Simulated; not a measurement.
C30H34, a nanocrystal cut from hexagonal diamond. The state is a singlet with charge 0. Geometry PBE-D4/def2-SVP.

```xyz
64

C    -2.969   -0.625   -0.288
C    -2.426    0.770    0.055
C    -2.446   -0.465    2.307
C    -2.135    0.861    1.597
C    -1.393    0.946   -2.289
C    -1.128    1.052   -0.757
C    -0.561    2.454   -0.384
C    -0.653    1.194    1.805
C    -0.281    2.535    1.161
C     0.737    2.721   -1.160
C     1.200    2.826    1.449
C    -1.917   -1.672    0.102
C    -1.625   -1.583    1.644
C    -0.881   -1.508   -2.242
C    -0.533   -0.168   -2.911
C    -0.607   -1.443   -0.708
C    -0.065   -0.020   -0.355
C    -0.135   -1.287    1.853
C     0.220    0.069    1.203
C     0.953    0.147   -2.673
C     1.257    0.240   -1.147
C     1.773    1.658   -0.766
C     1.718    0.386    1.417
C     2.054    1.739    0.779
C     0.470   -2.486   -0.288
C     0.746   -2.391    1.256
C     1.772   -2.241   -1.064
C     2.294   -0.839   -0.718
C     2.218   -2.055    1.544
C     2.572   -0.743    0.827
H    -3.925   -0.814    0.240
H    -3.217   -0.698   -1.364
H    -3.175    1.541   -0.230
H    -3.531   -0.692    2.281
H    -2.171   -0.387    3.381
H    -2.746    1.676    2.041
H    -2.466    0.747   -2.489
H    -1.177    1.911   -2.792
H    -1.325    3.211   -0.665
H    -0.444    1.248    2.898
H    -0.913    3.330    1.609
H     0.554    2.707   -2.251
H     1.119    3.739   -0.946
H     1.488    3.838    1.101
H     1.375    2.814    2.546
H    -2.293   -2.689   -0.148
H    -1.864   -2.556    2.123
H    -1.942   -1.763   -2.440
H    -0.293   -2.324   -2.710
H    -0.733   -0.231   -4.002
H     0.069   -1.213    2.946
H     1.222    1.094   -3.185
H     1.582   -0.632   -3.151
H     2.718    1.833   -1.327
H     1.907    0.447    2.513
H     3.131    1.952    0.948
H     0.074   -3.495   -0.535
H     0.481   -3.355    1.739
H     1.607   -2.342   -2.153
H     2.527   -3.013   -0.815
H     3.234   -0.642   -1.279
H     2.365   -1.933    2.638
H     2.889   -2.879    1.231
H     3.643   -0.501    0.995
```

Single mean-field runs in def2-SVP are fitted with def2-universal-jkfit.

**Question.** Estimate the orbital energies around the gap (eV) with PBE-D4/def2-SVP, r2SCAN-D4/def2-SVP, PBE0-D4/def2-SVP.

**Answer.** 
| orbital | PBE-D4/def2-SVP | r2SCAN-D4/def2-SVP | PBE0-D4/def2-SVP |
| --- | --- | --- | --- |
| HOMO−9 | -6.99 | -7.29 | -8.34 |
| HOMO−8 | -6.99 | -7.29 | -8.34 |
| HOMO−7 | -6.86 | -7.15 | -8.18 |
| HOMO−6 | -6.86 | -7.15 | -8.18 |
| HOMO−5 | -6.61 | -6.86 | -7.89 |
| HOMO−4 | -6.61 | -6.86 | -7.89 |
| HOMO−3 | -6.37 | -6.62 | -7.66 |
| HOMO−2 | -5.73 | -5.94 | -6.91 |
| HOMO−1 | -5.28 | -5.47 | -6.46 |
| HOMO | -5.28 | -5.47 | -6.46 |
| LUMO | 0.29 | 0.74 | 1.15 |
| LUMO+1 | 0.95 | 1.47 | 1.84 |
| LUMO+2 | 0.95 | 1.47 | 1.84 |
| LUMO+3 | 1.10 | 1.61 | 2.00 |
| LUMO+4 | 1.44 | 1.96 | 2.34 |
| LUMO+5 | 1.56 | 2.08 | 2.48 |

Wall-clock times with 64 atoms in the input: PBE0-D4/def2-SVP single point, 7 s; r2SCAN-D4/def2-SVP single point, 7.5 s; PBE-D4/def2-SVP single point, 8.5 s. They ran on one NVIDIA H100 GPU, with 2 threads of AMD EPYC 7R13. Launch command: `dft run in.yaml --threads 2 --pin off --events-out ev --progress --plain --max-ram 32768MiB --backend cuda --devices 0, --max-vram 18GiB`. Each time covers all that its run computed. The hosts and some GPUs were shared with other jobs. The program was a development build.
